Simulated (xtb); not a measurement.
xtb input:

```bash
xtb mol.xyz --gfn 1 --sp --chrg 0 --uhf 1
```
mol.xyz:
```
3

Lu     0.17028103     0.10602026     0.04028138
F     -1.09949355     0.70588955    -1.30889941
F     -0.24383454    -1.54227158     0.99112404
```

Task: What final total energy does it print?

Result: -11.19166 Eh (GFN1-xTB).
